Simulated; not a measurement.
The gradient vanishes at this geometry of SiF(OH)3 (point group Cs).

```xyz
8

Si    -0.1703     0.0000     0.0863
F     -0.1690     0.0000     1.7021
O      1.4160     0.0000    -0.3650
H      2.0581     0.0000     0.3609
O     -0.9966     1.2854    -0.4920
H     -0.5708     2.1500    -0.4001
O     -0.9966    -1.2854    -0.4920
H     -0.5708    -2.1500    -0.4001
```
Charge 0, spin multiplicity 1.

Task: Is this stationary point a minimum or a saddle point for PBE/def2-TZVP, restricted? Give the evidence from the Hessian.

Result: First-order saddle, 114i cm⁻¹. Vibrational wavenumbers (cm⁻¹): 114i, 156, 217, 284, 306, 349, 356, 365, 729, 776, 807, 843, 889, 978, 990, 3774, 3790, 3791. The lowest imaginary mode moves mainly H8, H6. Stepping along it and relaxing lowers the energy by 1.07 kcal/mol: the bonds are kept, in a shape that is tetrahedral (that point against this one: another conformation, H–O–Si–O torsions 62/63/176/177° against 46/121/169°), and the point group is then C3 (minimum).
